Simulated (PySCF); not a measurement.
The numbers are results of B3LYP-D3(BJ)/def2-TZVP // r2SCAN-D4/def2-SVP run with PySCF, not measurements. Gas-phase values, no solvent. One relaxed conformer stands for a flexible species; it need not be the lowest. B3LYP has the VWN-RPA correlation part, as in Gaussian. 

Reference species: [Hf(F)3(OCH3)] (neutral, multiplicity 1).

| Item | Value |
|---|---|
| HOMO–LUMO gap | 7.98 eV |
| coordination number | 4 |
| HOMO | -8.86 eV |

Changed species: [Hf(F)2(OCH3)2] (2 of 4 F replaced by OCH3; the reference has 1 of 4 F replaced by OCH3).

### Question
Predict the effect on the HOMO–LUMO gap, coordination number and HOMO.

### Answer
the HOMO–LUMO gap decreases by 0.36 eV, to 7.62 eV; the coordination number hardly moves; the HOMO rises by 0.69 eV, to -8.17 eV.
